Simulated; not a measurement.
Reaction (ligand exchange at the Si–C bond): `[SiH3]CN[SiH2]Cl` + `OC(O)=S` → `OC(=S)O[SiH3]` + `CN[SiH2]Cl`

Gas-phase electronic energies from the program, PBE0-D4/def2-TZVP geometries. CCSD(T)/CBS is the MP2 limit (def2-TZVPP, def2-QZVPP) plus CCSD(T) − MP2 in def2-TZVPP, frozen cores. Functionals use def2-TZVPP. Each species was taken in one conformer, which may not be the lowest.

CCSD(T)/CBS gives -110.2 kJ/mol.

Another level gave -112.9 kJ/mol. Which?
A. PBE-D4/def2-TZVPP
B. ωB97X-V/def2-TZVPP
C. MP2/def2-TZVPP
D. PBE0-D4/def2-TZVPP

C. MP2/def2-TZVPP -112.9, ωB97X-V -107.9, PBE-D4 -96.9, PBE0-D4 -101.4 kJ/mol.

Largest T1 diagnostic among the species: 0.016.

In def2-TZVPP, CCSD(T) changes the Hartree–Fock value by +12.5 kJ/mol (the triples alone add +1.0 kJ/mol) and MP2 changes it by +9.1 kJ/mol. From PBE to PBE0 (25 % exact exchange), in def2-TZVPP and without D4, ΔE moves by −4.7 kJ/mol.

CCSD(T)/CBS has its own doubt, a few kJ/mol and more with outer-core shells, so smaller differences from it don't rank the levels.

Wall-clock times of runs on species here: CCSD(T)/def2-TZVPP single point (4 runs), 15 s to 5.9 min each. They ran on 2 to 4 threads of Arm Neoverse V1 or Intel Xeon Platinum 8581C (where recorded). Some shared hosts; development build.
